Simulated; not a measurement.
The numbers below are computed, except where a source is named.
Task: The nobelium ion No38+, 64 electrons, occupied as [Kr] 4d10 4f14 5s2 5p2. Code: a radial shooting solver on a logarithmic mesh with Libxc functionals. Model: Dirac Kohn-Sham, exchange-only PBE, spin-unpolarised, spherical densities, finite nucleus; open shells fill j = l - 1/2 first; Fermi nuclear charge, rms radius 5.9 fm (estimated from 0.836 A^(1/3) + 0.57 fm). Some entries of the table are withheld. Estimate them.

| orbital | occ. | eigenvalue (hartree) | r(max) (bohr) |
|---|---|---|---|
| 1s1/2 | 2 | -5541.041 | 0.006636 |
| 2s1/2 | 2 | -1116.290 | 0.04113 |
| 2p1/2 | 2 | -1083.869 | 0.02830 |
| 2p3/2 | 4 | -845.3561 | 0.03863 |
| 3s1/2 | 2 | -324.8445 | 0.1168 |
| 3p1/2 | 2 | (1) | 0.1073 |
| 3p3/2 | 4 | (2) | 0.1274 |
| 3d3/2 | 4 | -229.1190 | 0.09709 |
| 3d5/2 | 6 | -218.3817 | 0.1023 |
| 4s1/2 | 2 | -119.7729 | 0.2578 |
| 4p1/2 | 2 | -112.5950 | 0.2524 |
| 4p3/2 | 4 | -96.69694 | 0.2896 |
| 4d3/2 | 4 | -85.40964 | 0.2753 |
| 4d5/2 | 6 | -82.56947 | 0.2853 |
| 4f5/2 | 6 | (3) | 0.2352 |
| 4f7/2 | 8 | (4) | 0.2394 |
| 5s1/2 | 2 | -58.49271 | 0.5036 |
| 5p1/2 | 2 | -55.27077 | 0.5085 |
| 5p3/2 | 0 | -49.92857 | 0.5676 |

Result: 
(1) 3p1/2 eigenvalue (hartree): -309.6150
(2) 3p3/2 eigenvalue (hartree): -252.9725
(3) 4f5/2 eigenvalue (hartree): -67.79711
(4) 4f7/2 eigenvalue (hartree): -66.97382

Timing: the run behind this needed 0.13 s of wall time on one thread (processor not recorded).
